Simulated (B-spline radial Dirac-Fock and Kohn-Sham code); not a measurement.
# X-ray scattering factor of Rn⁶⁺

System: Rn⁶⁺, configuration [Xe] 4f14 5d10 6s2.

Calculated with a radial atomic solver, using Dirac-Fock orbitals of the configuration average with a finite nucleus. f₀ is the Fourier transform of the spherical electron density, S the Waller-Hartree incoherent function, and s = sin θ/λ.

| s (Å⁻¹) | f₀ | S |
| --- | --- | --- |
| 0 | 80.000 | 0.000 |
| 0.08 | 78.539 | 1.531 |
| 0.1 | 77.751 | 2.292 |
| 0.12 | 76.820 | 3.139 |
| 0.14 | 75.762 | 4.041 |
| 0.17 | 73.976 | 5.436 |
| 0.2 | 72.006 | 6.827 |
| 0.24 | 69.195 | 8.628 |
| 0.29 | 65.555 | 10.798 |
| 0.35 | 61.239 | 13.346 |
| 0.42 | 56.518 | 16.275 |
| 0.51 | 51.135 | 19.895 |
| 0.61 | 46.068 | 23.662 |
| 0.74 | 40.667 | 28.170 |
| 0.88 | 35.914 | 32.407 |
| 1.06 | 30.827 | 36.830 |
| 1.27 | 25.913 | 41.002 |
| 1.53 | 21.212 | 45.416 |
| 1.84 | 17.461 | 50.010 |
| 2.21 | 14.809 | 54.732 |
| 2.65 | 12.734 | 59.218 |
| 3.18 | 10.553 | 63.122 |
| 3.83 | 8.194 | 66.445 |

f₀ starts at the number of electrons, 80, and has fallen to half at s ≈ 0.76 Å⁻¹. The sum of ⟨r²⟩ over the electrons is 31.85 bohr².
